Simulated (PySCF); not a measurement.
**[CeN(CH3)2]−: from a saddle point downhill**

PySCF 2.14.0, RKS PBE0, Ce lcecp-2-SVP with ECP46, N def2-SVP, C def2-SVP, H def2-SVP; non-relativistic Hamiltonian with scalar-relativistic core potentials where named; density fitting; no spin-orbit coupling. Relaxed within the symmetry of its start, the geometry (Cs) is

```xyz
10

Ce    0.0552    0.0029    0.0000
N     1.8946   -0.0518    0.0000
C    -1.0731    2.3604    0.0000
H    -1.7486    2.4768   -0.8778
H    -1.7486    2.4768    0.8778
H    -0.4335    3.2644    0.0000
C    -1.1231   -2.3333    0.0000
H    -0.8344   -2.9558   -0.8742
H    -0.8344   -2.9558    0.8742
H    -2.2339   -2.3182    0.0000
```

and its lowest harmonic modes are -138, -50, 13, 84, 156, 286 cm⁻¹ (negative: unstable). It was moved along the lowest mode and relaxed again.

Question: Where does it end, and how much lower?

Answer: In C1, 0.235 eV lower, after 22 steps:
```xyz
10

Ce    0.2012   -0.0015   -0.5772
N     1.7367   -0.0019    0.4426
C    -1.0652    2.1098    0.0538
H    -1.8427    2.4681   -0.6537
H    -1.6034    1.8675    0.9962
H    -0.4259    2.9795    0.2993
C    -1.1093   -2.0929    0.0617
H    -0.9535   -2.9129   -0.6750
H    -0.8097   -2.5129    1.0404
H    -2.2079   -1.9364    0.1019
```

Question: How do the contacts change?

Answer: 
```json
{"contact": "Ce1–N2 (N)", "saddle (Å)": "1.840", "end (Å)": "1.843"}
{"contact": "Ce1–C3 (CH3)", "saddle (Å)": "2.614", "end (Å)": "2.542"}
{"contact": "Ce1–C7 (CH3)", "saddle (Å)": "2.617", "end (Å)": "2.549"}
```


Question: Is the end a minimum?

Answer: Probably not: 1 of the modes stay unstable (below −25 cm⁻¹), though so soft as to be near the noise; lowest modes -44, 65, 82, 131, 191, 319 cm⁻¹.

State: singlet in the valence, with the 4f electrons in the core potential.

Run times: 4 timed runs behind this (inputs of 10 atoms) took 59 s to 3.4 min of wall time each, on 2 threads of Arm Neoverse V2. The hosts were shared, so the times are rough.
